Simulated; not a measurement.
Ga(CNMe)H3 (C₂H₆GaN), relaxed as a singlet with RKS r2SCAN-D4/def2-SVP, starting from the GFN1-xTB geometry. Force threshold 0.02 eV/Å.

Start:

```xyz
10

Ga   -1.043   -0.586    2.141
C    -0.135   -0.089    0.287
N     0.353    0.198   -0.724
C     0.953    0.537   -1.959
H     0.927   -0.330   -2.619
H     1.987    0.838   -1.784
H     0.401    1.362   -2.411
H    -0.890    0.778    2.859
H    -0.101   -1.734    2.581
H    -2.453   -0.973    1.629
```

Question: Estimate the energy that the relaxation releases and the steps that it takes.

Answer: 2.4 kJ/mol, in 5 steps; 10 s on 4 threads of Arm Neoverse V2 on a shared host. No frequencies were taken in this run, so the end may be a saddle point.

Question: Does the start keep its bonding and symmetry?

Answer: By distances, no bond broke or formed. The bond that changes most is Ga1–C2, from 2.12 to 2.09 Å (atoms count from 1). Point group C3v at the start, C3v at the end, both within 0.05 Å; within 0.015 Å the end is C3.

Question: Predict the relaxed structure.

Answer: 
```xyz
10

Ga   -1.036   -0.583    2.129
C    -0.144   -0.088    0.301
N     0.350    0.196   -0.718
C     0.949    0.534   -1.950
H     0.927   -0.336   -2.623
H     1.993    0.838   -1.783
H     0.399    1.365   -2.414
H    -0.887    0.800    2.866
H    -0.081   -1.750    2.577
H    -2.471   -0.977    1.615
```
Bond lengths: 2 × C–N 1.17 to 1.41 Å; 1 × C–Ga 2.09 Å; 3 × Ga–H 1.57 Å; 3 × C–H 1.10 Å.
